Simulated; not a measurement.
F6Ga2, singlet, geometry from GFN2-xTB (such geometries of metal compounds can be far from the true shape); PBE/STO-3G run with an electronic-structure code.

The input:
Input:
```yaml
crystal:
  periodic: [false, false, false]
  atoms:
    - {symbol: Ga, position_ang: [1.49344087, -0.01219312, 0.00487667]}
    - {symbol: Ga, position_ang: [-1.49344087, 0.01219312, -0.00487667]}
    - {symbol: F, position_ang: [0.00997629, 1.22366173, 0.00435718]}
    - {symbol: F, position_ang: [2.24652535, -0.02381665, 1.54492966]}
    - {symbol: F, position_ang: [2.25665567, -0.01294933, -1.53022501]}
    - {symbol: F, position_ang: [-0.00997629, -1.22366173, -0.00435718]}
    - {symbol: F, position_ang: [-2.25665567, 0.01294933, 1.53022501]}
    - {symbol: F, position_ang: [-2.24652535, 0.02381665, -1.54492966]}
basis:
  gaussian:
    orbitals: STO-3G
hamiltonian:
  xc: pbe
accuracy: high
```

It wrote (shortened):

```
Functional definition: PBE
1282 factors; integrals over basis functions are off by at most 3.9e-8 eV
mean field evaluation 1: about -118299.3808 eV, gradient 2.9e2 eV
mean field evaluation 2: about -119149.3379 eV, gradient 2.4e2 eV
mean field evaluation 4: about -119530.7945 eV, gradient 6.9e1 eV
mean field evaluation 8: about -119249.4799 eV, gradient 3.4e2 eV
mean field evaluation 16: about -119559.5673 eV, gradient 2.3e-1 eV
mean field evaluation 32: about -119552.8308 eV, gradient 1.5e-2 eV
mean field evaluation 64: about -119558.2950 eV, gradient 9.2e0 eV
mean field evaluation 96: about -119552.9024 eV, gradient 6.2e0 eV
mean field -119559.56799706 eV, -4393.7330835062 hartree, gradient 2.8e-8 eV, S^2 0.000000; 6 other end points of the search recorded, 0 dependent functions left out
reference -119559.56799955 eV, -4393.7330835975 hartree; 58, 58 occupied and 8, 8 virtual orbitals, 1282 factors
Total energy: -119559.56799955 eV, -4393.7330835975 hartree
```
